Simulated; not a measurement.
The rubidium ion Rb10+, configuration [Ne] 3s1 3p6 3d10 (not the ground configuration). Method: scalar-relativistic Kohn-Sham, exchange-only B88, spin-polarised, spherical densities, point nucleus; open shells are filled with parallel spins first (spin-orbit coupling, left out, can overturn this in heavy ions); computed with a radial shooting solver on a logarithmic mesh with Libxc functionals.

Radial electron density D(r) = 4 pi r^2 rho(r):

```
   r/bohr * D(r) (the largest magnitude, 54.8, reaches the edge; | marks zero)
 0.001983 | *
 0.002254 | *
 0.002541 |  *
 0.002888 |   *
 0.003283 |   *
 0.003701 |    *
 0.004207 |      *
 0.004781 |       *
 0.005434 |         *
 0.006127 |           *
 0.006963 |             *
 0.007914 |                *
 0.008923 |                   *
  0.01014 |                      *
  0.01153 |                          *
    0.013 |                              *
  0.01477 |                                 *
  0.01679 |                                     *
  0.01893 |                                        *
  0.02151 |                                           *
  0.02445 |                                            *
  0.02757 |                                             *
  0.03133 |                                             *
  0.03561 |                                            *
  0.04015 |                                          *
  0.04563 |                                        *
  0.05186 |                                      *
  0.05848 |                                     *
  0.06646 |                                      *
  0.07554 |                                         *
  0.08585 |                                             *
   0.0968 |                                                 *
     0.11 |                                                    *
    0.125 |                                                      *
    0.141 |                                                     *
   0.1602 |                                                 *
   0.1821 |                                           *
   0.2053 |                                      *
   0.2334 |                                 *
   0.2652 |                               *
   0.2991 |                                *
   0.3399 |                                  *
   0.3863 |                                    *
   0.4356 |                                    *
    0.495 |                                 *
   0.5626 |                           *
   0.6344 |                    *
    0.721 |             *
   0.8195 |       *
   0.9239 |    *
     1.05 | *
    1.193 |*
    1.356 *
    1.529 *
    1.738 *
    1.976 *
    2.228 *
```

D(r) has 3 maxima, at r = 0.0285, 0.127, 0.405 bohr, and minima at 0.0585, 0.270 bohr, inside which lie 2.06, 11.24 electrons.

The calculation behind this took 0.15 s of wall time on one thread (processor not recorded).
